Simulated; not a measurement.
Results of a calculation; reference values are marked as such.
U56+, configuration [Kr].

Level of theory: non-relativistic Kohn-Sham, LDA (Slater exchange, Perdew-Wang correlation), spin-unpolarised, spherical densities, point nucleus; relativity is left out, which matters for an element this heavy (a radial shooting solver on a logarithmic mesh with Libxc functionals).

Energy parts (hartree):
| part | energy |
|---|---|
| total | -23216.7570 |
| kinetic | 23213.1521 |
| electron-nucleus | -50383.0782 |
| Hartree | 4250.9020 |
| exchange-correlation | -297.7330 |

Orbitals (lengths in bohr, moments of r in powers of bohr):
1s: occ. 2; eigenvalue (hartree) -3803.611; <r> 0.01644
2s: occ. 2; eigenvalue (hartree) -753.4104; <r> 0.06872
2p: occ. 6; eigenvalue (hartree) -733.0474; <r> 0.05794
3s: occ. 2; eigenvalue (hartree) -269.0261; <r> 0.1682
3p: occ. 6; eigenvalue (hartree) -259.4605; <r> 0.1592
3d: occ. 10; eigenvalue (hartree) -241.9690; <r> 0.1376
4s: occ. 2; eigenvalue (hartree) -132.9000; <r> 0.3247
4p: occ. 6; eigenvalue (hartree) -128.5443; <r> 0.3194
4d: occ. 0; eigenvalue (hartree) -120.8766; <r> 0.3048
5s: occ. 0; eigenvalue (hartree) -79.10281; <r> 0.5365

The highest occupied level is 4p at -3497.9 eV. Virial ratio -V/T = 2.00016.

Cost: the calculation behind this took 0.08 s on one thread (processor not recorded).
